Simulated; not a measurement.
C$_{2}$H$_{4}$GeS, SMILES `C1=[CH][GeH2][S]1`. Total charge 0; spin multiplicity 1.

| atom | x (Å) | y (Å) | z (Å) |
| --- | --- | --- | --- |
| C1 | -0.3221 | -1.0080 | -0.7564 |
| C2 | 0.2997 | 0.1701 | -0.8932 |
| Ge3 | 0.1288 | 0.7140 | 0.9497 |
| S4 | -0.8760 | -1.3199 | 0.8998 |
| H5 | -0.5086 | -1.7515 | -1.5274 |
| H6 | 0.7203 | 0.5739 | -1.8041 |
| H7 | 1.3853 | 0.7576 | 1.8317 |
| H8 | -0.8273 | 1.8638 | 1.3000 |

Task: What are the harmonic wavenumbers in cm⁻¹ at PBE0-D4/def2-TZVP (finite differences of forces, unscaled)? (Estimate.)

Result: The calculation gave: 263, 359, 466, 516, 567, 662, 699, 719, 784, 869, 955, 1062, 1263, 1569, 2156, 2164, 3165, 3231.

Task: Is this a minimum?

Result: Yes, all 18 modes are real.

Task: Give the ideal-gas thermochemistry at 298.15 K and 1 bar (rigid rotor, harmonic oscillator; point group Cs, symmetry number 1).

Result: Zero-point energy 128.4 kJ/mol; H(298) − E = 143.7 kJ/mol; entropy 305.1 J/(mol·K), of which translation 169.8, rotation 109.3, vibration 25.9; G(298) − E = 52.7 kJ/mol.

Wall times of runs on this molecule (8 atoms): PBE0-D4/def2-TZVP relaxation, 64 s; PBE0-D4/def2-TZVP vibrational analysis, 5.3 min. They ran on 2 threads of Intel Xeon Platinum 8259CL. The hosts were shared with other jobs. The program was a development build.
